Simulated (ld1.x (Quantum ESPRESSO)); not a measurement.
## PBE TM dataset for Tm, scalar-relativistic all-electron reference.

Tm (Z = 69), norm-conserving Troullier–Martins (Kleinman–Bylander form), made with ld1.x (Quantum ESPRESSO) 7.5 (PBE, scalar-relativistic). Core [Kr] 4d10 5s2, reference 4f13 5p6 5d0 6s2 6p0. Waves: 5p (bound): rc 1.55 bohr; 5d (bound, empty): rc 2.25 bohr; 4f (bound): rc 1.20 bohr; 6s (bound): rc 2.70 bohr. Local part: the s channel. Core correction: a·sin(br)/r model core inside 1.15 bohr.

Task: Estimate the cutoffs (Ry, on a coarse ladder) from which the occupation-weighted sum of valence levels, in a spherical-Bessel basis at the reference potential, stays within 10 and 1 mRy of its value at 400 Ry.

Result: 300 Ry and over 300 Ry.

Task: Does the potential have ghost states?

Result: No extra level below or beside the all-electron valence levels (p, d, f, s tested).

Task: Which valence shell sets the plane-wave cutoff?

Result: 4f: its level needs 300 Ry to come within 1 mRy, against 70 Ry for 5p.

Its largest configuration-test error is -1071 meV (4f12 5p6 5d0 6s0 6p0), which is poor. 5 of 7 tests not solved or not reliable. Not counted: 4f12 5p6 5d0 6s2 6p0 (solver errors, printed error -1.1 eV).

The calculation behind this took 3.5 s of wall time on one thread (processor not recorded).
